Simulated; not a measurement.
Species: Ra9+. Configuration: [Kr] 4d10 4f14 5s2 5p(1/2: 2, 3/2: 3) 5d10 6s2 (not the ground configuration).

Calculated with a radial shooting solver on a logarithmic mesh with Libxc functionals: Dirac Kohn-Sham, PBE, spin-unpolarised, spherical densities, finite nucleus; Fermi nuclear charge, rms radius 5.7211 fm.

Energy parts (eV):
| part | energy |
|---|---|
| total | -680692.58 |
| kinetic | 814575.40 |
| electron-nucleus | -1730373.58 |
| Hartree | 247000.90 |
| exchange-correlation | -11895.29 |

Orbitals (lengths in bohr, moments of r in powers of bohr; <r^-3> diverges for s and p1/2; r(max) is where P^2 peaks):
| orbital | occ. | eigenvalue (eV) | <r^-3> | <r^4> | r(max) |
|---|---|---|---|---|---|
| 1s1/2 | 2 | -104029.0 | - | 2.478e-07 | 0.008784 |
| 2s1/2 | 2 | -19203.30 | - | 0.00003437 | 0.05190 |
| 2p1/2 | 2 | -18508.83 | - | 0.00001987 | 0.03743 |
| 2p3/2 | 4 | -15433.55 | 30090 | 0.00003508 | 0.04585 |
| 3s1/2 | 2 | -4856.784 | - | 0.001227 | 0.1462 |
| 3p1/2 | 2 | -4538.326 | - | 0.001048 | 0.1356 |
| 3p3/2 | 4 | -3838.265 | 7321 | 0.001588 | 0.1525 |
| 3d3/2 | 4 | -3320.468 | 1296 | 0.001018 | 0.1177 |
| 3d5/2 | 6 | -3175.256 | 1022 | 0.001149 | 0.1222 |
| 4s1/2 | 2 | -1285.010 | - | 0.02558 | 0.3265 |
| 4p1/2 | 2 | -1142.934 | - | 0.02635 | 0.3228 |
| 4p3/2 | 4 | -964.5513 | 1882 | 0.03868 | 0.3560 |
| 4d3/2 | 4 | -734.4716 | 308.8 | 0.04192 | 0.3448 |
| 4d5/2 | 6 | -701.2956 | 237.5 | 0.04675 | 0.3546 |
| 4f5/2 | 6 | -400.1371 | 56.53 | 0.05512 | 0.3057 |
| 4f7/2 | 8 | -391.8678 | 53.20 | 0.05819 | 0.3100 |
| 5s1/2 | 2 | -361.8868 | - | 0.4901 | 0.6878 |
| 5p1/2 | 2 | -308.4912 | - | 0.5999 | 0.7111 |
| 5p3/2 | 3 | -268.2549 | 424.2 | 0.8745 | 0.7818 |
| 5d3/2 | 4 | -189.2335 | 57.16 | 1.493 | 0.8553 |
| 5d5/2 | 6 | -183.1757 | 43.70 | 1.656 | 0.8785 |
| 6s1/2 | 2 | -138.2870 | - | 8.168 | 1.422 |

The highest occupied level is 6s1/2 at -138.29 eV. The electron density at the nucleus is 4.435e+06 e/bohr^3.

The run behind this took 0.12 s of wall time on one thread (processor not recorded).
